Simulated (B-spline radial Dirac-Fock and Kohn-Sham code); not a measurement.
Calculated with a radial atomic solver, using relaxed Dirac-Fock hole states (ΔSCF) with Breit and QED corrections and a finite nucleus. Free neutral atoms.

Task: Order these X-ray lines by photon energy, lowest first.
A. Bk Lγ4
B. No Lβ3
C. Fm Lβ1
D. Am Lγ6
E. At Lβ3
F. Ru Kα2

Result: E (14071.7 eV), F (19148.8 eV), C (21886.6 eV), D (22826.9 eV), B (23519.1 eV), A (25016.0 eV).
